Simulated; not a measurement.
All-electron atom: At18+ in [Kr] 4d10 4f14 5s2 5p5.

Calculated with a radial shooting solver on a logarithmic mesh with Libxc functionals: scalar-relativistic Kohn-Sham, exchange-only LDA, spin-polarised, spherical densities, point nucleus; open shells are filled with parallel spins first (spin-orbit coupling, left out, can overturn this in heavy ions).

Energy parts (hartree):
| part | energy |
|---|---|
| total | -22735.8583 |
| kinetic | 26008.6388 |
| electron-nucleus | -56046.4548 |
| Hartree | 7678.3949 |
| exchange | -376.4373 |

Orbitals (lengths in bohr, moments of r in powers of bohr; r(max) is where P^2 peaks; r(90%) holds 90 % of the orbital's charge):
| orbital | occ. | eigenvalue (hartree) | r(90%) | <r> | <r^4> | r(max) |
|---|---|---|---|---|---|---|
| 1s up | 1 | -3537.741 | 0.0281 | 0.01529 | 2.952e-07 | 0.009299 |
| 1s down | 1 | -3537.732 | 0.0281 | 0.01529 | 2.952e-07 | 0.009299 |
| 2s up | 1 | -653.2737 | 0.100 | 0.06431 | 0.00004195 | 0.05433 |
| 2s down | 1 | -653.2683 | 0.100 | 0.06431 | 0.00004195 | 0.05433 |
| 2p up | 3 | -557.8229 | 0.0961 | 0.05883 | 0.00003570 | 0.04556 |
| 2p down | 3 | -557.8155 | 0.0961 | 0.05883 | 0.00003570 | 0.04556 |
| 3s up | 1 | -170.0720 | 0.243 | 0.1659 | 0.001494 | 0.1533 |
| 3s down | 1 | -170.0658 | 0.243 | 0.1659 | 0.001494 | 0.1533 |
| 3p up | 3 | -142.9989 | 0.252 | 0.1685 | 0.001696 | 0.1542 |
| 3p down | 3 | -142.9922 | 0.252 | 0.1685 | 0.001696 | 0.1542 |
| 3d up | 5 | -116.6974 | 0.236 | 0.1527 | 0.001299 | 0.1256 |
| 3d down | 5 | -116.6909 | 0.236 | 0.1527 | 0.001299 | 0.1256 |
| 4s up | 1 | -50.63500 | 0.519 | 0.3624 | 0.03145 | 0.3429 |
| 4s down | 1 | -50.62420 | 0.519 | 0.3623 | 0.03143 | 0.3429 |
| 4p up | 3 | -41.73561 | 0.560 | 0.3870 | 0.04227 | 0.3629 |
| 4p down | 3 | -41.72355 | 0.559 | 0.3869 | 0.04221 | 0.3629 |
| 4d up | 5 | -31.85157 | 0.598 | 0.4033 | 0.05419 | 0.3671 |
| 4d down | 5 | -31.83753 | 0.598 | 0.4031 | 0.05404 | 0.3671 |
| 4f up | 7 | -21.02239 | 0.638 | 0.4083 | 0.06924 | 0.3243 |
| 4f down | 7 | -21.00607 | 0.637 | 0.4078 | 0.06881 | 0.3243 |
| 5s up | 1 | -19.90337 | 1.04 | 0.7447 | 0.5226 | 0.7163 |
| 5s down | 1 | -19.84174 | 1.04 | 0.7443 | 0.5219 | 0.7156 |
| 5p up | 3 | -17.01260 | 1.14 | 0.8145 | 0.7546 | 0.7826 |
| 5p down | 2 | -16.94742 | 1.15 | 0.8144 | 0.7552 | 0.7821 |

The highest occupied level is 5p down at -461.16 eV. The density falls to 0.001 e/bohr^3 at r = 1.80 bohr. For comparison, the ionisation energy in NIST's Atomic Spectra Database is 481 eV (theoretical). In exact Kohn-Sham theory the highest level is minus the ionisation energy, but local and semilocal functionals leave it too shallow, through self-interaction and a potential that decays too fast; potentials with the right tail come closer. Summed over all electrons, <r^2> = 11.43 bohr^2, which gives a Langevin (diamagnetic) susceptibility term of -9.05 x 10^-6 cm^3/mol.

Cost: the calculation behind this took 0.29 s of wall time on one thread (processor not recorded).
